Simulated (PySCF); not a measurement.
## Level dependence for SMILES CC(C)CI, C4H9I

Geometry:
```
atom   x (Å)   y (Å)   z (Å)
  C1  -0.003  -1.429  -0.292
  C2  -0.036   0.091  -0.370
  C3  -1.345   0.645   0.194
  C4   1.119   0.742   0.373
  I5   3.067   0.331  -0.477
  H6  -0.842  -1.868  -0.853
  H7  -0.084  -1.769   0.754
  H8   0.932  -1.833  -0.708
  H9   0.033   0.390  -1.431
 H10  -2.208   0.215  -0.337
 H11  -1.401   1.740   0.097
 H12  -1.454   0.394   1.262
 H13   1.047   1.837   0.364
 H14   1.183   0.397   1.415
```

Two-component X2C with spin–orbit coupling, PySCF, PBE0-D3(BJ)/def2-SVP geometry. At PBE/pcSseg-1 (x2c-TZVPall-2c with free s on I), spin–orbit X2C: σ(I, atom 5), ppm = 5056; σ(C4), ppm = 166.1; Vzz(I, atom 5), au = 11.472.

How do these values move with PBE0/pcJ-1 (dyall-v2z on I), spin–orbit X2C; B3LYP/pcJ-1 (dyall-v2z on I), spin–orbit X2C; BHandHLYP/pcJ-1 (dyall-v2z on I), spin–orbit X2C; KT2/pcJ-1 (dyall-v2z on I), spin–orbit X2C; PBE/pcJ-1 (dyall-v2z on I), spin–orbit X2C?

Answers


| level | σ(I, atom 5), ppm | σ(C4), ppm | Vzz(I, atom 5), au | basis functions |
| --- | --- | --- | --- | --- |
| PBE0/pcJ-1 (dyall-v2z on I), spin–orbit X2C | 5262 | 170.9 | 11.576 | 319 |
| B3LYP/pcJ-1 (dyall-v2z on I), spin–orbit X2C | 5141 | 167.0 | 11.712 | 319 |
| BHandHLYP/pcJ-1 (dyall-v2z on I), spin–orbit X2C | 5344 | 174.7 | 11.750 | 319 |
| KT2/pcJ-1 (dyall-v2z on I), spin–orbit X2C | 5169 | 171.5 | 11.037 | 319 |
| PBE/pcJ-1 (dyall-v2z on I), spin–orbit X2C | 5079 | 164.9 | 11.492 | 319 |

σ(I, atom 5), ppm: from 5056 (PBE/pcSseg-1 (x2c-TZVPall-2c with free s on I), spin–orbit X2C) to 5344 (BHandHLYP/pcJ-1 (dyall-v2z on I), spin–orbit X2C). σ(C4), ppm: from 164.9 (PBE/pcJ-1 (dyall-v2z on I), spin–orbit X2C) to 174.7 (BHandHLYP/pcJ-1 (dyall-v2z on I), spin–orbit X2C). Vzz(I, atom 5), au: from 11.037 (KT2/pcJ-1 (dyall-v2z on I), spin–orbit X2C) to 11.750 (BHandHLYP/pcJ-1 (dyall-v2z on I), spin–orbit X2C).

Run times: 6 timed runs behind this (inputs of 14 atoms) took 90 s to 5.9 min of wall time each (median 3.4 min), on one thread of Arm Neoverse V1. Of these: KT2/pcJ-1 I:dyall-v2z NMR shielding, 93 s; PBE/pcJ-1 I:dyall-v2z NMR shielding, 1.9 min; B3LYP/pcJ-1 I:dyall-v2z NMR shielding, 5 min; PBE0/pcJ-1 I:dyall-v2z NMR shielding, 5.4 min; BHandHLYP/pcJ-1 I:dyall-v2z NMR shielding, 5.9 min. Each time covers all that its run computed. The hosts were shared, so the times are rough.
